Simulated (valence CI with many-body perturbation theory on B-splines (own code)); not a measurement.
**Energy levels of Rn46+**

Method: relativistic CI+MBPT: four valence electrons over a frozen Dirac-Fock core [Kr], radial functions for each j: 7 s, 7 p, 8 d, 6 f, 4 g, 1 h, with the one-electron correlation potential Σ1 (screened to all orders), the two-electron term Σ2, the three-electron term Σ3, Breit, model QED; selected single and double excitations, second order for the rest, scaled by the run's own slope (own B-spline code, finite nucleus).

No measured spectrum was set against this ion. As an estimate, large intervals hold to a few tenths of a per cent, small ones and those within an open d or f shell to about a per cent. Excitations out of the core, of the other parity, are not computed and may begin above about 163 eV (a cautious bound); beyond it only levels of the ground parity were kept, without lifetimes.

Levels 1 to 34 of 34, with energies above the lowest level, (4d3/2^4) J=0. "Leading %" is the weight of the configuration and term that name the level; weights of strongly mixed levels are sums over their largest components and can fall short. In the jj column 3d3/2^4 stands for four electrons in 3d with j = 3/2.

| No. | Configuration | Term | J | E (eV) | Leading % | g | Leading jj |
| --- | --- | --- | --- | --- | --- | --- | --- |
| 1 | 4d4 | 3P | 0 | 0.00 | 60 |  | 4d3/2^4 (99 %) |
| 2 | 4d4 | 5D | 1 | 36.29 | 56 | 1.495 | 4d3/2^3 4d5/2 (99 %) |
| 3 | 4d4 | 3F | 4 | 42.47 | 28 | 1.060 | 4d3/2^3 4d5/2 (99 %) |
| 4 | 4d4 | 5D | 2 | 43.72 | 30 | 1.191 | 4d3/2^3 4d5/2 (96 %) |
| 5 | 4d4 | 3F | 3 | 45.23 | 31 | 1.108 | 4d3/2^3 4d5/2 (97 %) |
| 6 | 4d4 | 5D | 0 | 76.88 | 67 |  | 4d3/2^2 4d5/2^2 (99 %) |
| 7 | 4d4 | 5D | 2 | 76.93 | 56 | 1.309 | 4d3/2^2 4d5/2^2 (97 %) |
| 8 | 4d4 | 3H | 4 | 78.61 | 40 | 1.142 | 4d3/2^2 4d5/2^2 (99 %) |
| 9 | 4d4 | 5D | 3 | 79.21 | 49 | 1.188 | 4d3/2^2 4d5/2^2 (96 %) |
| 10 | 4d4 | 3H | 5 | 81.42 | 66 | 1.084 | 4d3/2^2 4d5/2^2 (100 %) |
| 11 | 4d4 | 1I | 6 | 83.19 | 55 | 1.069 | 4d3/2^2 4d5/2^2 (100 %) |
| 12 | 4d4 | 3D | 1 | 83.48 | 44 | 1.054 | 4d3/2^2 4d5/2^2 (98 %) |
| 13 | 4d4 | 3F | 3 | 84.98 | 45 | 1.058 | 4d3/2^2 4d5/2^2 (98 %) |
| 14 | 4d4 | 3G | 4 | 85.60 | 52 | 1.033 | 4d3/2^2 4d5/2^2 (99 %) |
| 15 | 4d4 | 3F | 2 | 86.21 | 34 | 1.072 | 4d3/2^2 4d5/2^2 (98 %) |
| 16 | 4d4 | 3F | 2 | 92.22 | 52 | 0.973 | 4d3/2^2 4d5/2^2 (98 %) |
| 17 | 4d4 | 3F | 4 | 94.52 | 65 | 1.178 | 4d3/2^2 4d5/2^2 (98 %) |
| 18 | 4d4 | 1D | 2 | 100.47 | 47 | 1.102 | 4d3/2^2 4d5/2^2 (96 %) |
| 19 | 4d4 | 1S | 0 | 108.34 | 50 |  | 4d3/2^2 4d5/2^2 (92 %) |
| 20 | 4d4 | 5D | 4 | 119.30 | 41 | 1.175 | 4d3/2 4d5/2^3 (98 %) |
| 21 | 4d4 | 3F | 3 | 119.77 | 41 | 1.216 | 4d3/2 4d5/2^3 (98 %) |
| 22 | 4d4 | 3D | 1 | 122.16 | 46 | 1.031 | 4d3/2 4d5/2^3 (98 %) |
| 23 | 4d4 | 3G | 5 | 123.13 | 66 | 1.138 | 4d3/2 4d5/2^3 (100 %) |
| 24 | 4d4 | 3H | 6 | 123.66 | 55 | 1.085 | 4d3/2 4d5/2^3 (100 %) |
| 25 | 4d4 | 3F | 2 | 126.73 | 45 | 1.061 | 4d3/2 4d5/2^3 (97 %) |
| 26 | 4d4 | 3D | 3 | 127.74 | 36 | 1.087 | 4d3/2 4d5/2^3 (99 %) |
| 27 | 4d4 | 1S | 0 | 131.05 | 71 |  | 4d3/2 4d5/2^3 (90 %) |
| 28 | 4d4 | 3P | 1 | 134.44 | 87 | 1.397 | 4d3/2 4d5/2^3 (99 %) |
| 29 | 4d4 | 3F | 3 | 134.63 | 63 | 1.058 | 4d3/2 4d5/2^3 (100 %) |
| 30 | 4d4 | 1G | 4 | 135.18 | 63 | 1.051 | 4d3/2 4d5/2^3 (98 %) |
| 31 | 4d4 | 1D | 2 | 136.61 | 57 | 1.117 | 4d3/2 4d5/2^3 (94 %) |
| 32 | 4d4 | 3F | 4 | 164.81 | 46 | 1.169 | 4d5/2^4 (99 %) |
| 33 | 4d4 | 1D | 2 | 169.24 | 31 | 1.127 | 4d5/2^4 (97 %) |
| 34 | 4d4 | 3P | 0 | 180.82 | 56 |  | 4d5/2^4 (95 %) |

The ionisation energy to 4d3 4F_3/2 of the next ion comes out as 2469.2 eV (NIST: 2467 ± 4 eV (theoretical)). All 34 levels together are meant to be complete up to 163.50 eV.

Time and hardware: the calculation behind this took 81 s of wall time on one thread of Intel Xeon at 2.3 GHz. The host was shared with other jobs, which can slow a run.
